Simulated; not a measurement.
Input:

Input:
```yaml
crystal:
  periodic: [false, false, false]
  atoms:
    - {symbol: Cd, position_ang: [0.34110285, 0.02362310, 0.39285555]}
    - {symbol: Cl, position_ang: [1.14225306, 0.37527594, -1.98908894]}
    - {symbol: Cl, position_ang: [-2.10536699, -0.44197646, 0.87984973]}
basis:
  gaussian:
    orbitals: def2-SVP
total_charge: -1
magnetization: {spin_polarized: true, initial_magnetization: 1}
correlation: {method: ccsd_t, electrons: outside_noble_gas}
```

Predict the final energy.

-1086.23555 Eh (CCSD(T)/def2-SVP). The basis has 67 functions.

The spin state was set by rule; other spins were not relaxed.
